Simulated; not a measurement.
The numbers below are computed, except where a source is named.
Q: The einsteinium ion Es20+, configuration [Xe] 4f14 5d10 6s1. Level of theory: Dirac Kohn-Sham, BLYP, spin-unpolarised, spherical densities, finite nucleus; Fermi nuclear charge, rms radius 5.85 fm (estimated from 0.836 A^(1/3) + 0.57 fm) (a radial shooting solver on a logarithmic mesh with Libxc functionals). Some entries of the table are withheld. Estimate them.

| orbital | occ. | eigenvalue (Ry) | <r^2> (bohr^2) | <r> (bohr) |
|---|---|---|---|---|
| 1s1/2 | 2 | -10219.57 | 0.0002116 | 0.01220 |
| 2s1/2 | 2 | -1990.512 | 0.003076 | 0.05032 |
| 2p1/2 | 2 | -1928.319 | 0.002077 | (1) |
| 2p3/2 | 4 | -1520.414 | 0.003233 | (2) |
| 3s1/2 | 2 | -538.4242 | 0.01996 | 0.1315 |
| 3p1/2 | 2 | -509.3560 | 0.01775 | 0.1229 |
| 3p3/2 | 4 | -413.5391 | 0.02378 | 0.1429 |
| 3d3/2 | 4 | -367.6041 | 0.01767 | (3) |
| 3d5/2 | 6 | -349.0528 | 0.01925 | (4) |
| 4s1/2 | 2 | -166.4640 | 0.09086 | 0.2834 |
| 4p1/2 | 2 | -152.9383 | (5) | 0.2803 |
| 4p3/2 | 4 | -126.9151 | (6) | 0.3185 |
| 4d3/2 | 4 | -105.4897 | 0.1122 | (7) |
| 4d5/2 | 6 | -100.8295 | 0.1199 | (8) |
| 4f5/2 | 6 | -72.66743 | 0.1082 | 0.3053 |
| 4f7/2 | 8 | -71.37193 | 0.1118 | 0.3105 |
| 5s1/2 | 2 | -61.86518 | 0.3602 | 0.5680 |
| 5p1/2 | 2 | -56.19287 | 0.3798 | 0.5822 |
| 5p3/2 | 4 | -49.05183 | 0.4748 | 0.6516 |
| 5d3/2 | 4 | -40.47357 | 0.5391 | 0.6920 |
| 5d5/2 | 6 | -39.30402 | 0.5698 | 0.7117 |
| 6s1/2 | 1 | -30.54679 | 1.201 | 1.041 |
| 6p1/2 | 0 | -28.18711 | 1.305 | 1.084 |
| 6p3/2 | 0 | -25.76056 | 1.560 | 1.185 |
| 7s1/2 | 0 | -18.66579 | 3.098 | 1.673 |

A: 
(1) 2p1/2 <r> (bohr): 0.04024
(2) 2p3/2 <r> (bohr): 0.05148
(3) 3d3/2 <r> (bohr): 0.1227
(4) 3d5/2 <r> (bohr): 0.1285
(5) 4p1/2 <r^2> (bohr^2): 0.08961
(6) 4p3/2 <r^2> (bohr^2): 0.1152
(7) 4d3/2 <r> (bohr): 0.3121
(8) 4d5/2 <r> (bohr): 0.3230

Run time: the calculation behind this took 0.16 s (wall time) on one thread (processor not recorded).
